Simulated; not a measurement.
Valence configurations of Am (all share [Rn]). Calculated with a radial shooting solver on a logarithmic mesh with Libxc functionals: scalar-relativistic Kohn-Sham, PBE, spin-polarised, spherical densities, point nucleus; open shells are filled with parallel spins first (spin-orbit coupling, left out, can overturn this in heavy ions). Order these by energy: 5f5 6d2 7s2; 5f6 6d2 7s1; 5f7 7p2; 5f6 7s2 7p1; 5f7 6d0.5 7s1 7p0.5; 5f7 6d1 7s1; 5f7 7s2; 5f6 6d1 7s2.

Answer. From the lowest, in eV above it: 5f7 7s2 0.000; 5f7 6d1 7s1 1.683; 5f7 6d0.5 7s1 7p0.5 1.889; 5f6 6d1 7s2 3.479; 5f6 6d2 7s1 4.519; 5f6 7s2 7p1 5.156; 5f7 7p2 5.645; 5f5 6d2 7s2 9.465. NIST lists [Rn] 5f7 7s2 as the ground configuration; this level of theory agrees among the configurations tried. The energies are those of spherical high-spin densities, not of single terms. No valid solution was reached for [Rn] 5f7.5 7s1.5; [Rn] 5f8 7s1.

Time and hardware: 10 timed runs behind this (2 unconverged or failed) lasted 0.38 to 3.9 s of wall time each (median 0.4 s), on one thread (processor not recorded).
